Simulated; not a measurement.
Complexes of Cu with 10 d electrons: PBE-D4/def2-TZVPD single points on relaxed structures, gas phase. A negative affinity means that the extra electron isn't bound at that geometry and level; within about 0.2 eV of zero the sign isn't settled. Binding counts from free atoms in the multiplicity of their measured ground term, without zero-point energy. Names give formal oxidation states. A dash marks a value that wasn't run or was left out as unsound. The structures are stationary points that may keep the symmetry of their start. Remarks come from the PBE and PBE0 runs and from stability tests at other levels; not every state was tested. A HOMO above zero means that the electron is unbound at that level and held by the basis, or that self-interaction error raises the level; the energy of removing that electron tells which. HOMO above LUMO (over both spins in singlets and doublets, within one spin in higher multiplets; at PBE or PBE0), or a gap under 0.15 eV within one spin, warns that the state may not be the lowest or that an electron is smeared out.

| species | atoms | state | geometry | HOMO (eV) | LUMO (eV) | gap (eV) | vertical EA (eV) | binding per atom (eV) | point group (within 0.1 Å) | remarks |
| --- | --- | --- | --- | --- | --- | --- | --- | --- | --- | --- |
| Cu(AsH3)H (CuAsH4) | 6 | singlet | B3LYP-D4/def2-TZVP | -5.06 | -1.64 | 3.42 | -0.43 | 2.23 | C3v | HOMO above zero (-1 doublet) |
| [Cu(NH2)2]- (CuN2H4⁻) | 7 | singlet | r2SCAN-D4/def2-TZVPD | 0.82 | – | – | – | – | C2 | HOMO above zero at PBE or PBE0 |
| Cu(PH3)(OH) (CuPOH4) | 7 | singlet | B3LYP-D4/def2-TZVP | -5.03 | -1.63 | 3.40 | -0.42 | 2.91 | – | HOMO above zero (-1 doublet) |
| Cu(PH3)(SiH3) (CuSiPH6) | 9 | singlet | B3LYP-D4/def2-SVP | -5.32 | -1.94 | 3.38 | -0.18 | 2.67 | C3 | HOMO above zero (-1 doublet) |
| CuCp(PH3) (C5H8CuP) | 15 | singlet | r2SCAN-D4/def2-SVP | -4.80 | -0.96 | 3.84 | -0.53 | 4.25 | – | HOMO above zero (-1 doublet) |
| Cu(NH3)(SMe) (CH6CuNS) | 10 | singlet | PBE0-D4/def2-SVP | -3.96 | -1.76 | 2.21 | 0.03 | 3.43 | – | HOMO above zero (-1 doublet) |
| Cu(CNMe)(OH) (C2H4CuNO) | 9 | singlet | PBE0-D4/def2-SVP | -4.96 | -1.90 | 3.06 | -0.37 | 4.13 | – | HOMO above zero (-1 doublet), gap within one spin near zero at PBE or PBE0 (-1 doublet) |
| [Cu(OH)2]- (CuO2H2⁻) | 5 | singlet | r2SCAN-D4/def2-TZVPD | 0.72 | – | – | – | – | C2 | HOMO above zero at PBE or PBE0, restricted SCF unstable in HF |

The gap (eV) runs from 2.21 (Cu(NH3)(SMe)) to 3.84 (CuCp(PH3)). The vertical EA (eV) runs from -0.53 (CuCp(PH3)) to 0.03 (Cu(NH3)(SMe)).

Cost: 33 of the runs behind this (inputs of 5 to 15 atoms) took 0.75 to 25 s of wall time each (median 3.3 s), on 2 to 4 threads of various AMD EPYC, Arm Neoverse and Intel Xeon processors, plus one NVIDIA H100 GPU for 3 of the runs. Of these: PBE0-D4/def2-TZVPD single point (2 runs, 5 to 7 atoms), 1 to 1.1 s each on 4 threads; PBE0-D4/def2-TZVP single point (6 runs, 6 to 15 atoms), 2 to 6 s each on 2 to 4 threads, plus one NVIDIA H100 GPU for one of the runs; r2SCAN-D4/def2-TZVPD relaxation (2 runs, 5 to 7 atoms), 10 to 16 s each on 4 threads; r2SCAN-D4/def2-SVP relaxation (15 atoms), 25 s on 2 threads. Each time covers all that its run computed. The hosts and some GPUs were shared, so the times are rough. The program was a development build.
